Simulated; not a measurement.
Species: dimethylaminoboronic acid, C$_{2}$H$_{8}$BNO$_{2}$ (charge 0, singlet). SMILES: CN(C)B(O)O

Atoms: C1, N2, C3, B4, O5, O6, H7, H8, H9, H10, H11, H12, H13, H14. Bonds: C1-N2, C1-H7, C1-H8, C1-H9, N2-C3, N2-B4, C3-H10, C3-H11, C3-H12, B4-O5, B4-O6, O5-H13, O6-H14.

Optimised bond lengths (Å) and angles (degrees) at several levels: HF/def2-TZVP with the program; SVWN5/def2-TZVP with the program; B3LYP-D3(BJ)/def2-TZVP with the program; PBE0/def2-TZVP with the program; wB97X-V/def2-TZVP with the program.

```json
[
 {"coordinate": "C1-N2", "HF/def2-TZVP": "1.442", "SVWN5/def2-TZVP": "1.428", "B3LYP-D3(BJ)/def2-TZVP": "1.448", "PBE0/def2-TZVP": "1.439", "wB97X-V/def2-TZVP": "1.448"},
 {"coordinate": "C1-H7", "HF/def2-TZVP": "1.088", "SVWN5/def2-TZVP": "1.109", "B3LYP-D3(BJ)/def2-TZVP": "1.097", "PBE0/def2-TZVP": "1.098", "wB97X-V/def2-TZVP": "1.099"},
 {"coordinate": "C1-H8", "HF/def2-TZVP": "1.078", "SVWN5/def2-TZVP": "1.099", "B3LYP-D3(BJ)/def2-TZVP": "1.087", "PBE0/def2-TZVP": "1.088", "wB97X-V/def2-TZVP": "1.090"},
 {"coordinate": "N2-C3", "HF/def2-TZVP": "1.442", "SVWN5/def2-TZVP": "1.428", "B3LYP-D3(BJ)/def2-TZVP": "1.448", "PBE0/def2-TZVP": "1.439", "wB97X-V/def2-TZVP": "1.448"},
 {"coordinate": "N2-B4", "HF/def2-TZVP": "1.404", "SVWN5/def2-TZVP": "1.404", "B3LYP-D3(BJ)/def2-TZVP": "1.409", "PBE0/def2-TZVP": "1.408", "wB97X-V/def2-TZVP": "1.411"},
 {"coordinate": "B4-O5", "HF/def2-TZVP": "1.373", "SVWN5/def2-TZVP": "1.378", "B3LYP-D3(BJ)/def2-TZVP": "1.387", "PBE0/def2-TZVP": "1.383", "wB97X-V/def2-TZVP": "1.389"},
 {"coordinate": "O5-H13", "HF/def2-TZVP": "0.939", "SVWN5/def2-TZVP": "0.969", "B3LYP-D3(BJ)/def2-TZVP": "0.959", "PBE0/def2-TZVP": "0.956", "wB97X-V/def2-TZVP": "0.958"},
 {"coordinate": "N2-C1-H7", "HF/def2-TZVP": "111.0", "SVWN5/def2-TZVP": "111.3", "B3LYP-D3(BJ)/def2-TZVP": "111.0", "PBE0/def2-TZVP": "111.1", "wB97X-V/def2-TZVP": "110.9"},
 {"coordinate": "N2-C1-H8", "HF/def2-TZVP": "110.6", "SVWN5/def2-TZVP": "109.9", "B3LYP-D3(BJ)/def2-TZVP": "110.2", "PBE0/def2-TZVP": "110.3", "wB97X-V/def2-TZVP": "110.2"},
 {"coordinate": "H7-C1-H8", "HF/def2-TZVP": "108.3", "SVWN5/def2-TZVP": "108.5", "B3LYP-D3(BJ)/def2-TZVP": "108.5", "PBE0/def2-TZVP": "108.4", "wB97X-V/def2-TZVP": "108.6"},
 {"coordinate": "H7-C1-H9", "HF/def2-TZVP": "107.5", "SVWN5/def2-TZVP": "107.1", "B3LYP-D3(BJ)/def2-TZVP": "107.5", "PBE0/def2-TZVP": "107.3", "wB97X-V/def2-TZVP": "107.6"},
 {"coordinate": "C1-N2-C3", "HF/def2-TZVP": "114.0", "SVWN5/def2-TZVP": "114.9", "B3LYP-D3(BJ)/def2-TZVP": "114.3", "PBE0/def2-TZVP": "114.4", "wB97X-V/def2-TZVP": "114.2"}
]
```
